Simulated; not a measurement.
These are the eigenvalues of the occupied orbitals of an atom or ion with whole-number occupations (eV). Calculated with a radial shooting solver on a logarithmic mesh with Libxc functionals: Dirac Kohn-Sham, PBE, spin-unpolarised, spherical densities, point nucleus.

orbital  eigenvalue
1s1/2     -93114.32
2s1/2     -16789.20
2p1/2     -16135.22
2p3/2     -13678.19
3s1/2     -4073.949
3p1/2     -3778.784
3p3/2     -3226.731
3d3/2     -2746.046
3d5/2     -2629.515
4s1/2     -947.2976
4p1/2     -818.4662
4p3/2     -681.5131
4d3/2     -472.7449
4d5/2     -447.1999
4f5/2     -175.7132
5s1/2     -171.2171
4f7/2     -169.7364
5p1/2     -125.9158
5p3/2      -98.7857
5d3/2      -35.0889
5d5/2      -31.6500
6s1/2      -16.8039
6p1/2       -7.4057
6p3/2       -4.9863

Which element is it, and in what charge state? The configuration may be excited. Open shells, if any, are shared by 2j + 1.

Answer. Z = 84, polonium, charge 0: Po in [Hg] 6p4. The list shows which subshells hold electrons but not how many an open one holds; the 1s level, -3421.9 hartree, gives Z - s = 82.7 by -(Z - s)^2/2, which with screening and relativity narrows Z to a few neighbours, and the depths of the outer levels then fix element, charge and occupations together.

The calculation behind this took 0.21 s of wall time on one thread (processor not recorded).
